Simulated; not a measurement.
Reaction (formal exchange of groups at the Al–Br bond): `C[O][Al]([OH])[Br]` + `CCl` → `C[O][Al]([OH])[CH2]Cl` + HBr

Computed with an electronic-structure code on PBE0-D4/def2-TZVP structures; ΔE is electronic, products minus reactants. CBS: MP2 limit from def2 TZ/QZ plus the TZ coupled-cluster correction, frozen cores. This one scheme is used for every species. Functionals use def2-TZVPP. B3LYP here is the variant with VWN-RPA as its local correlation; programs differ in this. For Br outer-core shells are correlated without core-valence functions, which leaves a few kJ/mol of doubt a bond. Scalar relativity is left out up to krypton. Each species was taken in one conformer, which may not be the lowest.

```csv
level,ΔE (kJ/mol),difference from CCSD(T)/CBS
PBE-D4,155.3,-10.3
r2SCAN-D4,165.1,-0.5
B3LYP-D4,160.8,-4.8
ωB97X-V,163.9,-1.7
ωB97M-V,161.5,-4.1
r2SCAN,166.2,0.6
CCSD/def2-TZVPP,165.5,-0.1
MP2/def2-QZVPP,170.3,4.7
SCS-MP2/def2-QZVPP,170.2,4.6
CCSD/CBS(def2),168.7,3.1
CCSD(T)/CBS,165.6,0
```

Largest T1 diagnostic among the species: 0.012.

The D4 term adds −3.9 kJ/mol with B3LYP and −2.5 kJ/mol with PBE0; it sums over pairs of atoms, weighted by their polarisabilities, and B3LYP, whose exchange is more repulsive, gets the larger term. From PBE to PBE0 (25 % exact exchange), in def2-TZVPP and without D4, ΔE moves by +7.7 kJ/mol. In def2-TZVPP, CCSD(T) changes the Hartree–Fock value by −23.9 kJ/mol (the triples alone add −3.1 kJ/mol) and MP2 changes it by −17.7 kJ/mol.

CCSD(T)/CBS has its own doubt, a few kJ/mol and more with outer-core shells, so smaller differences from it don't rank the levels.

Wall times of runs on species here (2 to 12 atoms): PBE-D4/def2-TZVPP single point (4 runs), 0.55 to 3.6 s each on 2 to 4 threads, plus one NVIDIA H100 GPU for one of the runs; PBE0-D4/def2-TZVP relaxation (4 runs), 2.5 to 46 s each on 2 to 4 threads, plus one NVIDIA H100 GPU for one of the runs. They ran on AMD EPYC 7R13 or Intel Xeon at 2.6 GHz (where recorded). Some hosts and some GPUs were shared with other jobs. The program was a development build.
